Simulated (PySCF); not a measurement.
## Vertical excitation energies

C5H9FN2.
Geometry (GFN2-xTB, Å), atoms numbered from 1 in this order:
```xyz
17
C5H9FN2 angstrom
C      0.9806   -1.7454   -0.0734
C      0.3039   -0.4117   -0.2895
C      1.1761    0.7669   -0.1244
N      2.3049    0.6419    0.4160
N     -0.7369   -0.3887   -1.3080
C     -1.1492   -0.2850    0.0635
C     -1.7742    0.9746    0.6317
F     -1.5485    2.0627   -0.1756
H      1.3671   -1.7974    0.9403
H      1.8150   -1.8454   -0.7621
H      0.2757   -2.5526   -0.2471
H      0.7714    1.7112   -0.5141
H      2.8510    1.4972    0.4834
H     -0.7976    0.4887   -1.8182
H     -1.6229   -1.1822    0.4508
H     -1.3618    1.2155    1.6181
H     -2.8615    0.8617    0.6987
```

Computed with PySCF, TDDFT CAM-B3LYP/def2-SVPD, vertical, gas phase, core orbitals frozen in the response.

**Question.** Predict the UV-vis stick spectrum at this level.

**Answer.** 

```tsv
state	E (eV)	λ (nm)	f	main configurations (H = HOMO, L = LUMO)
S1	5.18	239.6	0.0012	H-1→L (91%)
S2	6.17	201.0	0.142	H→L (93%)
S3	6.98	177.6	0.026	H→L+1 (75%), H→L+4 (10%)
S4	7.25	171.1	0.017	H-1→L+1 (47%), H-1→L+2 (22%), H-1→L+3 (19%)
S5	7.35	168.7	0.016	H→L+2 (75%), H→L+3 (9%), H→L+1 (8%)
S6	7.77	159.6	0.0062	H→L+3 (45%), H→L+4 (11%), H→L+2 (11%)
S7	7.87	157.6	0.115	H-2→L (76%)
S8	8.16	152.0	0.025	H→L+4 (59%), H→L+3 (25%)
```

Triplets (Tamm–Dancoff): T1 4.39 eV, H-1→L (90%); T2 4.81 eV, H→L (56%), H-2→L (15%), H-3→L (14%); T3 6.26 eV, H→L (36%), H-2→L (23%), H-3→L (18%).

The lowest singlet lies at 5.18 eV (240 nm, ultraviolet) and is very weak; its leading configuration is HOMO-1→LUMO (91%). The most intense listed level is S2 at 6.17 eV (201 nm, f = 0.142), 0.99 eV above S1. Löwdin shares by element: HOMO nitrogen 52%, carbon 26% or more (atoms not listed hold the other 21%); LUMO carbon 38% or more, nitrogen 33% or more, hydrogen 6% or more (atoms not listed hold the other 24%). Of the 8 states listed, 6 reach f = 0.01 and none stays under 0.0005. The listed states span 2.98 eV, and the widest gap between neighbours is 0.99 eV (S1 to S2). Weighted by f, the mean energy of these states is 7.06 eV. The window holds the lowest 8 singlets.

Time: 1.9 min wall; peak memory 1.1 GiB. Hardware: one thread, Intel Xeon at 2.70 GHz (x86_64) (shared host).

One conformer stands for the species.
